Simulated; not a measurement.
The numbers below are computed, except where a source is named.
All-electron atom: In+ in [Kr] 4d9 5s2 4f1 (not the ground configuration).

Code: a radial shooting solver on a logarithmic mesh with Libxc functionals. Model: Dirac Kohn-Sham, PBE, spin-unpolarised, spherical densities, finite nucleus; open shells fill j = l - 1/2 first; Fermi nuclear charge, rms radius 4.6156 fm.

Energy parts (hartree):
| part | energy |
|---|---|
| total | -5881.78863 |
| kinetic | 6180.30560 |
| electron-nucleus | -14239.40746 |
| Hartree | 2336.49094 |
| exchange-correlation | -159.17772 |

Orbitals (lengths in bohr, moments of r in powers of bohr; r(max) is where P^2 peaks; r(90%) holds 90 % of the orbital's charge):
| orbital | occ. | eigenvalue (hartree) | r(90%) | <r^2> | <r^4> | r(max) | small-component weight |
|---|---|---|---|---|---|---|---|
| 1s1/2 | 2 | -1020.014 | 0.0534 | 0.001195 | 3.718e-06 | 0.01922 | 3.23e-02 |
| 2s1/2 | 2 | -153.3432 | 0.198 | 0.01941 | 0.0006502 | 0.1087 | 6.82e-03 |
| 2p1/2 | 2 | -143.0546 | 0.178 | 0.01446 | 0.0004205 | 0.08384 | 6.84e-03 |
| 2p3/2 | 4 | -135.3054 | 0.185 | 0.01577 | 0.0004910 | 0.08827 | 6.54e-03 |
| 3s1/2 | 2 | -29.71870 | 0.513 | 0.1389 | 0.02950 | 0.3157 | 1.96e-03 |
| 3p1/2 | 2 | -25.56680 | 0.511 | 0.1339 | 0.02882 | 0.3021 | 1.90e-03 |
| 3p3/2 | 4 | -24.16668 | 0.527 | 0.1426 | 0.03256 | 0.3122 | 1.82e-03 |
| 3d3/2 | 4 | -16.82488 | 0.509 | 0.1235 | 0.02833 | 0.2565 | 1.70e-03 |
| 3d5/2 | 6 | -16.53797 | 0.514 | 0.1261 | 0.02945 | 0.2594 | 1.68e-03 |
| 4s1/2 | 2 | -5.13122 | 1.22 | 0.8072 | 0.9711 | 0.7690 | 5.20e-04 |
| 4p1/2 | 2 | -3.76886 | 1.32 | 0.9154 | 1.299 | 0.7978 | 4.62e-04 |
| 4p3/2 | 4 | -3.52090 | 1.36 | 0.9763 | 1.480 | 0.8221 | 4.38e-04 |
| 4d3/2 | 4 | -1.39789 | 1.75 | 1.502 | 4.090 | 0.9161 | 2.99e-04 |
| 4d5/2 | 5 | -1.36410 | 1.77 | 1.539 | 4.302 | 0.9255 | 2.93e-04 |
| 5s1/2 | 2 | -0.80224 | 3.31 | 5.832 | 51.36 | 1.997 | 8.22e-05 |
| 4f5/2 | 1 | -0.09169 | 12.1 | 78.00 | 9091 | 7.735 | 4.26e-06 |
| 4f7/2 | 0 | -0.09169 | 12.1 | 78.01 | 9093 | 7.735 | 4.26e-06 |

The highest occupied level is 4f5/2 at -2.495 eV. The electron density at the nucleus is 1.748e+05 e/bohr^3.

Run time: the run behind this took 0.16 s (wall time) on one thread (processor not recorded).
